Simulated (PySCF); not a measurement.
Dipole response of Rn (radon, neutral)

[Rn], closed-shell 1S. Calculation: PySCF 2.14, in x2c-TZVPPall with one added diffuse shell each of s, p, d, f type (12s8p7d4f, 99 functions); the spin-free X2C one-electron Hamiltonian (Gaussian nucleus). Coupled (time-dependent) response in atomic units; α is the mean over directions.

| method | mean α (bohr³) | C₆ (like pair) | S(−4) |
| --- | --- | --- | --- |
| M06 | 36.42 | 453.6 | 222.6 |
| B97-3 | 34.28 | 425.1 | 187.3 |

S(−4) is the Cauchy moment in α(ω) = α(0) + S(−4) ω² + …

Reference α: 35 ± 2 bohr³ (recommended; Schwerdtfeger and Nagle, table of static dipole polarizabilities (2023 update)). Published C₆: 408.0 (Gould and Bucko (2016)).

α(iu) at M06:

```
u (hartree)  α(iu) (bohr³)
          0          36.42
     0.0500          35.88
      0.100          34.35
      0.200          29.55
      0.300          24.28
      0.500          16.15
      0.750          10.38
       1.00          7.247
       1.50          4.219
       2.00          2.841
       3.00          1.603
       5.00         0.7422
```

Spin-orbit coupling, which splits the p, d and f shells strongly at this Z, is absent.
